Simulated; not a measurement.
A set of 12 reactions (substitution), with CCSD(T)/CBS values in kJ/mol:

```csv
reaction,ΔE
`[CH3][Zn][CH2]C=O` + HBr → `O=CCBr` + `[CH3][ZnH]`,70.9
`N=CO` + `OCS` → `N=CSCO` + H₂O,-11.1
`C#CC[SiH3]` + `[OH][SbH2]` → `[SiH3]C[O][SbH2]` + `C#C`,91.2
`B[Te]C` + `C[N]=[Mo](=[O])([OH])[F]` → `C[N]=[Mo](=[O])([F])[O]C` + `B[TeH]`,58.5
`C/C=C/CC` + `C[NH][Zr]([NH]C)([NH]C)[NH]C` → `C[NH][Zr]([NH]C)([NH]C)[N](C)C` + `C/C=C/C`,20.8
`CBNCF` + `O=CCO` → `O=CCOCF` + `CBN`,13.6
`C=C(F)B(S)Cl` + `C=N` → `C=NC(=C)F` + `SBCl`,26.0
`C[SiH]1CN1` + `[OH][Hf]([Cl])([Cl])[Cl]` → `C[O][Hf]([Cl])([Cl])[Cl]` + `C1N[SiH2]1`,87.6
`COCS[SiH3]` + `OC(O)[SeH]` → `COC(O)[SeH]` + `OCS[SiH3]`,7.6
`N[SiH2]N[CH2][AlH2]` + CH₃OH → `CO[CH2][AlH2]` + `N[SiH2]N`,-1.6
`CC1C=N1` + `O[Si](O)(Cl)Cl` → `CO[Si](O)(Cl)Cl` + `C1=NC1`,64.8
`N#CC(F)(F)F` + `[OH][SnH3]` → `FC(F)(F)[O][SnH3]` + `C#N`,-71.6
```

Gas-phase electronic energies from the program, PBE0-D4/def2-TZVP geometries. CCSD(T)/CBS is the MP2 limit (def2-TZVPP, def2-QZVPP) plus CCSD(T) − MP2 in def2-TZVPP, frozen cores. This one scheme is used for every species. Double bonds are as drawn, so ΔE can hold a change between cis and trans. Functionals use def2-TZVPP. B3LYP here is the variant with VWN-RPA as its local correlation; programs differ in this. Elements past krypton have def2 core potentials. For Br, Hf, Mo, Sb, Se, Sn, Te, Zr outer-core shells are correlated without core-valence functions, which leaves a few kJ/mol of doubt a bond. Scalar relativity is left out up to krypton. One conformer a species, not always the lowest.

(1) Give the mean, mean absolute and largest difference (level minus CCSD(T)/CBS, kJ/mol) for: r2SCAN-D4, PBE0-D4, B3LYP-D4, B2PLYP, PBE, PBE0, B3LYP, MP2/def2-TZVPP, SCS-MP2/def2-TZVPP, CCSD/def2-TZVPP, HF/def2-QZVPP, MP2/def2-QZVPP, MP2/CBS(def2), CCSD/CBS(def2). (Estimate.)

The largest T1 diagnostic in the set is 0.022, for `C[N]=[Mo](=[O])([OH])[F]` (customary mark 0.02).

CCSD(T)/CBS is a level of theory with its own doubt, and the functionals carry their triple-zeta basis error, so these figures describe this set and don't rank the functionals.

## Answers

(1) The calculation gave: 
```json
{"level": "r2SCAN-D4", "mean": "-0.8", "mean absolute": "3.9", "largest": "-10.3"}
{"level": "PBE0-D4", "mean": "0.6", "mean absolute": "3.4", "largest": "-7.6"}
{"level": "B3LYP-D4", "mean": "-2.9", "mean absolute": "4.8", "largest": "-11.8"}
{"level": "B2PLYP", "mean": "-1.1", "mean absolute": "4.4", "largest": "10.0"}
{"level": "PBE", "mean": "0.8", "mean absolute": "5.3", "largest": "14.1"}
{"level": "PBE0", "mean": "1.5", "mean absolute": "4.8", "largest": "12.1"}
{"level": "B3LYP", "mean": "-1.5", "mean absolute": "6.6", "largest": "16.3"}
{"level": "MP2/def2-TZVPP", "mean": "1.2", "mean absolute": "2.3", "largest": "7.5"}
{"level": "SCS-MP2/def2-TZVPP", "mean": "-1.1", "mean absolute": "3.3", "largest": "-7.8"}
{"level": "CCSD/def2-TZVPP", "mean": "-1.4", "mean absolute": "3.3", "largest": "10.8"}
{"level": "HF/def2-QZVPP", "mean": "-4.3", "mean absolute": "12.6", "largest": "35.2"}
{"level": "MP2/def2-QZVPP", "mean": "2.3", "mean absolute": "3.2", "largest": "8.0"}
{"level": "MP2/CBS(def2)", "mean": "3.0", "mean absolute": "4.2", "largest": "8.3"}
{"level": "CCSD/CBS(def2)", "mean": "0.4", "mean absolute": "1.5", "largest": "5.9"}
```

Wall times of runs on species here (2 to 28 atoms): PBE0-D4/def2-TZVPP single point (48 runs), 0.2 to 13 s each on 2 to 8 threads, plus one NVIDIA H100 GPU for 5 of the runs; B3LYP-D4/def2-TZVPP single point (48 runs), 0.25 to 19 s each on 2 to 8 threads, plus one NVIDIA H100 GPU for 5 of the runs; MP2/def2-QZVPP single point (35 runs), 2.8 to 38 s each on 2 to 8 threads, plus one NVIDIA H100 GPU for 5 of the runs; PBE0-D4/def2-TZVP relaxation (48 runs), 0.8 s to 2.2 min each on 2 to 8 threads, plus one NVIDIA H100 GPU for 6 of the runs; CCSD(T)/def2-TZVPP single point (46 runs), 0.3 s to 7.8 min each on 2 to 8 threads, plus one NVIDIA H100 GPU for 6 of the runs; PBE0-D4/def2-TZVP vibrational analysis (38 runs), 0.8 s to 3.2 min each on 2 to 8 threads, plus one NVIDIA H100 GPU for one of the runs. They ran on various AMD EPYC, Arm Neoverse and Intel Xeon processors (where recorded). Some hosts and some GPUs were shared with other jobs. The program was a development build.
